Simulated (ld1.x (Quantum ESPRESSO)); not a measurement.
# Pt (Z = 78) PAW: all-electron and pseudo phase curves

* Element: platinum
* Generator: ld1.x (Quantum ESPRESSO) 7.5
* Type: PAW
* Functional: PBE
* Relativity: scalar-relativistic
* Frozen core: [Xe]
* Valence charge: 24
* Reference configuration: 4f14 5d9.5 6s0.5 6p0
* Partial waves: 6s (bound): rcut 1.95, rcutus 2.35 bohr; 6s channel at 2.4 Ry: rcut 1.95, rcutus 2.35 bohr; 6p (bound, empty): rcut 3.35, rcutus 4.50 bohr; 6p channel at 1.25 Ry: rcut 3.35, rcutus 4.50 bohr; 5d (bound): rcut 1.65, rcutus 2.25 bohr; 5d channel at 1.55 Ry: rcut 1.65, rcutus 2.25 bohr; 4f (bound): rcut 0.85, rcutus 1.15 bohr; 4f channel at -4.25 Ry: rcut 0.85, rcutus 1.15 bohr
* Local potential: all-electron potential smoothed inside 1.85 bohr (lloc = -2)
* Core correction: a·sin(br)/r model core, default radius (ld1.x builds one for every PAW set, though the input has nlcc=.false.)
* Augmentation charge: BESSEL, radius 0.95 bohr

The phase is arctan(r·u′/u) with u = r·R(r), unwrapped; energies in Ry, scanned from -7 to 5 Ry. A pole is an energy at which the radial function vanishes at the test radius. The pseudo phase is shifted by a multiple of π to meet the all-electron one at the reference energy, and phase errors are pseudo minus all-electron; the curves can meet again beyond the range given. Levels narrower than the energy grid can be missing from the lists of poles. Where the grid stepped over a known ghost or core level, its pole and its step of π were put in at the level’s energy.

For each channel, where are the poles, and over which energies does the pseudopotential scatter like the atom?

```
channel  radius (bohr)  reference energy (Ry)  poles, all-electron            poles, pseudo  unbroken range about the reference energy with phases within 0.05 rad  phase error 1 Ry above the reference energy (rad)
      s           4.89                  -0.39    -0.28, 1.62, 4.71  -0.28, 1.62, 4.55, 4.82                                                              below 4.6                                             -0.001
      p           4.89                  -0.05    -4.03, 0.29, 2.34               0.29, 2.39                                                            -4.0 to 3.2                                             +0.001
      d           4.89                  -0.39    -0.37, 1.22, 3.64        -0.37, 1.22, 3.63                                                              below 4.9                                             -0.000
      f           4.89                  -5.06           1.39, 3.14               1.46, 3.62                                                              below 0.6                                             +0.000
```

Phases in the p channel:

```json
{"E (Ry)": "-7.00", "all-electron": "4.635", "pseudo": "1.493"}
{"E (Ry)": "-6.74", "all-electron": "4.633", "pseudo": "1.491"}
{"E (Ry)": "-6.48", "all-electron": "4.631", "pseudo": "1.490"}
{"E (Ry)": "-6.22", "all-electron": "4.630", "pseudo": "1.488"}
{"E (Ry)": "-5.96", "all-electron": "4.628", "pseudo": "1.486"}
{"E (Ry)": "-5.70", "all-electron": "4.626", "pseudo": "1.484"}
{"E (Ry)": "-5.44", "all-electron": "4.624", "pseudo": "1.482"}
{"E (Ry)": "-5.18", "all-electron": "4.622", "pseudo": "1.480"}
{"E (Ry)": "-4.92", "all-electron": "4.619", "pseudo": "1.478"}
{"E (Ry)": "-4.66", "all-electron": "4.617", "pseudo": "1.475"}
{"E (Ry)": "-4.40", "all-electron": "4.614", "pseudo": "1.472"}
{"E (Ry)": "-4.14", "all-electron": "4.611", "pseudo": "1.469"}
{"E (Ry)": "-3.88", "all-electron": "1.466", "pseudo": "1.466"}
{"E (Ry)": "-3.62", "all-electron": "1.462", "pseudo": "1.462"}
{"E (Ry)": "-3.36", "all-electron": "1.458", "pseudo": "1.457"}
{"E (Ry)": "-3.10", "all-electron": "1.453", "pseudo": "1.452"}
{"E (Ry)": "-2.84", "all-electron": "1.447", "pseudo": "1.447"}
{"E (Ry)": "-2.58", "all-electron": "1.441", "pseudo": "1.441"}
{"E (Ry)": "-2.32", "all-electron": "1.433", "pseudo": "1.433"}
{"E (Ry)": "-2.06", "all-electron": "1.424", "pseudo": "1.424"}
{"E (Ry)": "-1.80", "all-electron": "1.413", "pseudo": "1.413"}
{"E (Ry)": "-1.54", "all-electron": "1.399", "pseudo": "1.399"}
{"E (Ry)": "-1.28", "all-electron": "1.381", "pseudo": "1.381"}
{"E (Ry)": "-1.02", "all-electron": "1.354", "pseudo": "1.354"}
{"E (Ry)": "-0.76", "all-electron": "1.312", "pseudo": "1.312"}
{"E (Ry)": "-0.50", "all-electron": "1.228", "pseudo": "1.228"}
{"E (Ry)": "-0.24", "all-electron": "0.941", "pseudo": "0.941"}
{"E (Ry)": "0.02", "all-electron": "-1.029", "pseudo": "-1.029"}
{"E (Ry)": "0.28", "all-electron": "-1.560", "pseudo": "-1.560"}
{"E (Ry)": "0.54", "all-electron": "-1.715", "pseudo": "-1.715"}
{"E (Ry)": "0.80", "all-electron": "-1.888", "pseudo": "-1.888"}
{"E (Ry)": "1.06", "all-electron": "-2.462", "pseudo": "-2.461"}
{"E (Ry)": "1.32", "all-electron": "-4.105", "pseudo": "-4.105"}
{"E (Ry)": "1.58", "all-electron": "-4.490", "pseudo": "-4.489"}
{"E (Ry)": "1.84", "all-electron": "-4.609", "pseudo": "-4.607"}
{"E (Ry)": "2.10", "all-electron": "-4.671", "pseudo": "-4.667"}
{"E (Ry)": "2.36", "all-electron": "-4.715", "pseudo": "-4.708"}
{"E (Ry)": "2.62", "all-electron": "-4.753", "pseudo": "-4.743"}
{"E (Ry)": "2.88", "all-electron": "-4.793", "pseudo": "-4.773"}
{"E (Ry)": "3.14", "all-electron": "-4.847", "pseudo": "-4.807"}
{"E (Ry)": "3.40", "all-electron": "-4.946", "pseudo": "-4.849"}
{"E (Ry)": "3.66", "all-electron": "-5.260", "pseudo": "-4.912"}
{"E (Ry)": "3.92", "all-electron": "-6.950", "pseudo": "-5.028"}
{"E (Ry)": "4.18", "all-electron": "-7.569", "pseudo": "-5.337"}
{"E (Ry)": "4.44", "all-electron": "-7.703", "pseudo": "-6.495"}
{"E (Ry)": "4.70", "all-electron": "-7.763", "pseudo": "-7.354"}
{"E (Ry)": "4.96", "all-electron": "-7.799", "pseudo": "-7.578"}
```

Timing: the run behind this took 5.7 s of wall time on one thread (processor not recorded).
